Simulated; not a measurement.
Input (wB97X/def2-TZVPD):

Input:
```yaml
crystal:
  periodic: [false, false, false]
  atoms:
    - {symbol: Y, position_ang: [0.46271799, 0.32774803, -0.25988959]}
    - {symbol: O, position_ang: [-0.56370607, 1.57863538, -1.16077715]}
    - {symbol: Cl, position_ang: [-0.79625606, -1.49477978, 1.14246537]}
basis:
  gaussian:
    orbitals: def2-TZVPD
hamiltonian:
  xc: {name: wB97X}
total_charge: -1
magnetization: {spin_polarized: true, initial_magnetization: 1}
```

End of the output:

```
integrals: 0.07 GiB planned
837 factors; their error is unknown
integrals: 0.10 GiB planned
203 factors; integrals over basis functions are off by at most 4.5e-5 eV
mean field: 0.77 GiB planned
mean field evaluation 1: about -15612.1458 eV, gradient 3.2e1 eV
mean field evaluation 2: about -15587.5325 eV, gradient 8.6e1 eV
mean field evaluation 4: about -15617.0076 eV, gradient 1.7e0 eV
mean field evaluation 8: about -15617.1009 eV, gradient 2.2e-1 eV
mean field evaluation 16: about -15617.1349 eV, gradient 2.1e-3 eV
mean field -15617.13486111 eV, -573.9191204714 hartree, gradient 6.5e-5 eV, S^2 0.750623; 1 other end points of the search recorded, 0 dependent functions left out
reference -15617.13484470 eV, -573.9191198685 hartree; 19, 18 occupied and 107, 108 virtual orbitals, 837 factors
Total energy: -15617.13484470 eV, -573.9191198685 hartree
```
